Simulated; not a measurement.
Reaction (cleavage of the B–Sn bond): `[BH2][SnH]([OH])[OH]` + `CCO` → `BOCC` + `[OH][SnH2][OH]`

Gas-phase electronic energies from the program, PBE0-D4/def2-TZVP geometries. CCSD(T)/CBS is the MP2 limit (def2-TZVPP, def2-QZVPP) plus CCSD(T) − MP2 in def2-TZVPP, frozen cores. DFT in def2-TZVPP. B3LYP here is the variant with VWN-RPA as its local correlation; programs differ in this. Elements past krypton have def2 core potentials. For Sn outer-core shells are correlated without core-valence functions, which leaves a few kJ/mol of doubt a bond. Each species was taken in one conformer, which may not be the lowest.

`[BH2][SnH]([OH])[OH]`:

```xyz
9

B     1.129    0.758    1.358
Sn   -0.194    0.170   -0.358
O    -1.829   -0.552    0.474
O     0.758   -1.313   -1.243
H     1.358   -0.056    2.197
H     1.601    1.849    1.443
H    -0.708    1.235   -1.604
H    -2.576   -0.610   -0.126
H     0.462   -1.482   -2.141
```

`CCO`:

```xyz
9

C    -0.659   -0.533   -0.338
C     0.272    0.617   -0.023
O     0.936    0.461    1.215
H    -1.192   -0.356   -1.276
H    -1.395   -0.662    0.459
H    -0.105   -1.471   -0.446
H    -0.292    1.548    0.064
H     0.996    0.753   -0.839
H     1.439   -0.357    1.185
```

`BOCC`:

Cartesian coordinates in Å:
```
B 1.418 0.603 -1.224
O 1.044 0.198 -0.005
C -0.074 -0.655 0.201
C -1.144 0.067 0.982
H 2.367 1.330 -1.289
H 0.810 0.239 -2.198
H -0.456 -1.000 -0.766
H 0.286 -1.526 0.757
H -0.748 0.431 1.932
H -1.527 0.921 0.419
H -1.977 -0.608 1.192
```

`[OH][SnH2][OH]`:

```xyz
7

O     1.593   -0.174   -0.520
Sn   -0.063    0.498    0.291
O    -1.466   -0.827   -0.064
H     1.880   -1.014   -0.156
H     0.035    0.529    1.987
H    -0.349    1.953   -0.539
H    -1.630   -0.966   -0.999
```

| level | ΔE (eV) |
| --- | --- |
| r2SCAN | -1.76 |
| B3LYP | -1.76 |

(1) What does CCSD(T)/CBS give? (An estimate is asked.)

Largest T1 diagnostic among the species: 0.014.

Answers

(1) The calculation gave: -1.68 eV. The listed levels differ from it by -0.08, -0.08 eV.

CCSD(T)/CBS has its own doubt, a few kJ/mol and more with outer-core shells, so smaller differences from it don't rank the levels.

Wall-clock times of runs on species here (7 to 11 atoms): PBE0-D4/def2-TZVPP single point (4 runs), 1.1 to 2.2 s each; MP2/def2-QZVPP single point (4 runs), 5.5 to 15 s each; PBE0-D4/def2-TZVP relaxation (4 runs), 14 to 43 s each; CCSD(T)/def2-TZVPP single point (4 runs), 28 s to 1.9 min each; PBE0-D4/def2-TZVP vibrational analysis (3 runs), 40 to 76 s each. They ran on 2 to 4 threads of Arm Neoverse V1 or Arm Neoverse V2 (where recorded). Some hosts were shared with other jobs. The program was a development build.
